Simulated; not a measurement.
The structure below was handed to an optimiser as a first guess. AlHF2, start shape: T-shaped, trans F/F.

```xyz
4

Al    -0.3724     0.0000     0.0000
F     -0.3724     0.0000     1.7442
F     -0.3724     0.0000    -1.7442
H      1.1171     0.0000     0.0000
```
Charge 0, spin multiplicity 1.

Question: Where does a relaxation with PBE/def2-TZVP, restricted take it?

Answer: After 8 energy evaluations the energy has fallen by 43.5 kcal/mol and the intended bonds are there, in a shape that is trigonal planar. The end point (C2v): minimum.

Final geometry:
Bond lengths (Å): Al1–F2 1.657, Al1–F3 1.657, Al1–H4 1.569; angles (°): F2–Al1–F3 118.3, F2–Al1–H4 120.9, F3–Al1–H4 120.9.

Bonds are judged by distance (1.2 times the sum of covalent radii, 1.32 for bridging hydrogen, 1.5 where pieces are held stiffly; atoms across a flat four-ring of two O, N, S or halogen bridges, and doubly bridged s-block atoms, are not joined).
